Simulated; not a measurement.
Species: CHBN2, SMILES `B=NC#N` (charge 0, multiplicity 1).

**Question.** Give a relaxed geometry from the program with CAM-B3LYP-D3(BJ)/def2-TZVP.

**Answer.** One answer among several that fit: the end point of this relaxation (other conformers can exist; outside a Z-matrix the atoms follow the SMILES, hydrogens last).
Cartesian coordinates (Å) in one orientation:
```xyz
5

B      1.251     0.116    -0.256
N      0.020     0.002    -0.347
C     -1.268    -0.118    -0.442
N     -2.411    -0.223    -0.527
H      2.408     0.223    -0.170
```
